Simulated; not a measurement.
Results of a calculation; reference values are marked as such.
Pa2+, 89 electrons, occupied as [Rn] 5f2 6d1. Level of theory: Dirac Kohn-Sham, PBEsol, spin-unpolarised, spherical densities, finite nucleus; open shells fill j = l - 1/2 first; Fermi nuclear charge, rms radius 5.6995 fm (a radial shooting solver on a logarithmic mesh with Libxc functionals).

Unscreened Slater integrals over Kohn-Sham orbitals (eV). Large and small components are both included. Empty in this configuration: 5f7/2.

integral,value
"F0(6d3/2,6d3/2)",8.9563
"F2(6d3/2,6d3/2)",4.7857
"F0(6d3/2,5f5/2)",10.739
"F2(6d3/2,5f5/2)",3.9902
"G1(6d3/2,5f5/2)",2.8853
"G3(6d3/2,5f5/2)",2.0529
"F0(6d3/2,6p3/2)",10.292
"F2(6d3/2,6p3/2)",5.0345
"G1(6d3/2,6p3/2)",5.7107
"G3(6d3/2,6p3/2)",3.5761
"F0(6d3/2,6p1/2)",10.610
"G1(6d3/2,6p1/2)",4.5549
"F0(6d3/2,5f7/2)",10.680
"F2(6d3/2,5f7/2)",4.0526
"G3(6d3/2,5f7/2)",2.1474
"G5(6d3/2,5f7/2)",1.5813
"F0(5f5/2,5f5/2)",16.315
"F2(5f5/2,5f5/2)",7.9226
"F4(5f5/2,5f5/2)",5.0922
"F0(5f5/2,6p3/2)",13.933
"F2(5f5/2,6p3/2)",6.4246
"G2(5f5/2,6p3/2)",4.6707
"G4(5f5/2,6p3/2)",3.3738
"F0(5f5/2,6p1/2)",15.116
"G2(5f5/2,6p1/2)",5.8149
"F0(5f5/2,5f7/2)",16.088
"F2(5f5/2,5f7/2)",7.7993
"F4(5f5/2,5f7/2)",5.0084
"G2(5f5/2,5f7/2)",7.7921
"G4(5f5/2,5f7/2)",5.0047
"G6(5f5/2,5f7/2)",3.6425
"F0(6p3/2,6p3/2)",12.766
"F2(6p3/2,6p3/2)",6.9909
"F0(6p3/2,6p1/2)",13.510
"G2(6p3/2,6p1/2)",7.0081
"F0(6p3/2,5f7/2)",13.803
"F2(6p3/2,5f7/2)",6.4331
"G2(6p3/2,5f7/2)",4.7769
"G4(6p3/2,5f7/2)",3.4343
"F0(6p1/2,6p1/2)",14.467
"F0(6p1/2,5f7/2)",14.949
"G4(6p1/2,5f7/2)",4.1575
"F0(5f7/2,5f7/2)",15.870
"F2(5f7/2,5f7/2)",7.6857
"F4(5f7/2,5f7/2)",4.9323
"F6(5f7/2,5f7/2)",3.5883

Timing: the calculation behind this took 0.22 s of wall time on one thread (processor not recorded).
